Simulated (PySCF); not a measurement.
# Circular dichroism: `InChI=1S/C5H7BrF2/c1-4(3-7)2-5(4,6)8/h2-3H2,1H3/t4-,5+/m0/s1`

Geometry:
```csv
atom,x (Å),y (Å),z (Å)
C1,-1.417,-0.713,-0.077
C2,-0.096,0.021,-0.004
C3,-0.189,1.476,-0.412
F4,-1.018,2.147,0.452
C5,0.887,-0.353,1.089
C6,1.153,-0.743,-0.324
F7,1.037,-2.046,-0.666
Br8,2.615,0.044,-1.312
H9,-1.303,-1.749,0.231
H10,-1.803,-0.693,-1.095
H11,-2.136,-0.226,0.578
H12,-0.625,1.579,-1.412
H13,0.781,1.981,-0.373
H14,0.612,-1.141,1.775
H15,1.496,0.424,1.528
```

Method: TDDFT BHandHLYP/def2-SVPD circular dichroism and optical rotation, one conformer, gas phase (PySCF). Geometry: GFN2-xTB.

The molecule is flexible and this is one conformer; a measurement averages over conformers. The calculation is non-relativistic, which matters for the atoms heavier than Zn. States above about 9.2 eV (minus the energy of the highest occupied orbital) lie near or above the ionisation threshold and depend on the basis.

Problem. Assign R or S to each stereocentre.

Solution. C2 S, C6 S.

Problem. Which excitations and rotatory strengths does the calculation give?

Solution. Rotatory strengths R in 10⁻⁴⁰ esu² cm², velocity form and length form (origin at the centre of mass); f in length form.
```tsv
state	E (eV)	λ (nm)	f	R (velocity)	R (length)	main
1	6.02	206	0.0009	-1.2	-0.8	HOMO→LUMO 0.89
2	6.59	188	0.004	-2.0	-1.5	HOMO−1→LUMO 0.81, HOMO−2→LUMO 0.09
3	7.84	158	0.162	+4.6	+4.7	HOMO−2→LUMO 0.73
4	7.92	157	0.046	-1.2	-1.4	HOMO→LUMO+1 0.57, HOMO−3→LUMO 0.16
5	8.06	154	0.021	-22.8	-21.8	HOMO−3→LUMO 0.57, HOMO→LUMO+1 0.16
6	8.46	147	0.074	-76.0	-75.7	HOMO−1→LUMO+1 0.66, HOMO−1→LUMO+2 0.18
7	8.62	144	0.019	+16.2	+15.1	HOMO→LUMO+3 0.45, HOMO→LUMO+2 0.23
8	8.73	142	0.012	+2.5	+2.6	HOMO→LUMO+2 0.49, HOMO→LUMO+3 0.35
9	8.88	140	0.010	+39.6	+39.5	HOMO→LUMO+4 0.39, HOMO−2→LUMO+1 0.30
10	8.91	139	0.054	+55.8	+55.4	HOMO→LUMO+4 0.41, HOMO−2→LUMO+1 0.23
11	9.09	136	0.035	-35.4	-35.9	HOMO→LUMO+5 0.31, HOMO→LUMO+7 0.19
12	9.23	134	0.017	+8.7	+8.5	HOMO−1→LUMO+3 0.66, HOMO−1→LUMO+2 0.11
```

Among the states computed, the strongest CD band (largest |R|) is state 6. The largest dissymmetry factor in size, g = 4R/(D+G), with D and G the electric and magnetic dipole strengths, is +0.053 for state 9 (velocity form, f = 0.010), among bands with |R| over 0.5. The mirror image has the same energies and oscillator strengths and all R with the opposite sign.

The PySCF run behind this (15 atoms in its input) took 3.3 min of wall time on one thread of Arm Neoverse N1, with a peak memory of 1.1 GiB. The host was shared with other jobs.
